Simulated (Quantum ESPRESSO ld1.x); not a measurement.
All-electron atom: Cf+ in [Rn] 5f10 7s1 (the NIST ground configuration).

All-electron calculation, scalar-relativistic Kohn-Sham, HCTH/120, spin-unpolarised, spherical densities, point nucleus. Program: ld1.x of Quantum ESPRESSO 7.5.

Energy parts (eV):
| part | energy |
|---|---|
| total | -896970.9 |
| kinetic | 1089301.8 |
| electron-nucleus | -2301787.4 |
| Hartree | 330436.6 |
| exchange-correlation | -14922.0 |

Orbitals (lengths in bohr, moments of r in powers of bohr; r(90%) holds 90 % of the orbital's charge):
orbital  occ.  eigenvalue (eV)  r(90%)      <r^2>      <r>
1s          2          -135805  0.0231  0.0002171  0.01237
2s          2         -26050.2  0.0814   0.003216  0.05190
2p          6         -21091.5  0.0809   0.002991  0.04935
3s          2         -6716.56   0.197    0.02063   0.1341
3p          6         -5361.57   0.210    0.02277   0.1400
3d         10         -4309.50   0.198    0.01906   0.1278
4s          2         -1778.56   0.412    0.09387   0.2885
4p          6         -1337.33   0.452     0.1118   0.3138
4d         10         -936.556   0.478     0.1209   0.3243
4f         14         -525.642   0.484     0.1154   0.3150
5s          2         -410.506   0.828     0.3864   0.5880
5p          6         -269.919   0.946     0.4980   0.6662
5d         10         -134.045    1.12     0.6760   0.7715
5f         10         -11.2162    1.91      1.735    1.179
6s          2         -63.3702    1.85      1.884    1.298
6p          6         -31.0173    2.39      3.067    1.648
7s          1          -9.3585    5.26      14.65    3.609

The highest occupied level is 7s at -9.358 eV. The density falls to 0.001 e/bohr^3 at r = 4.41 bohr.

Time and hardware: the run behind this took 2.3 s of wall time on one thread (processor not recorded).
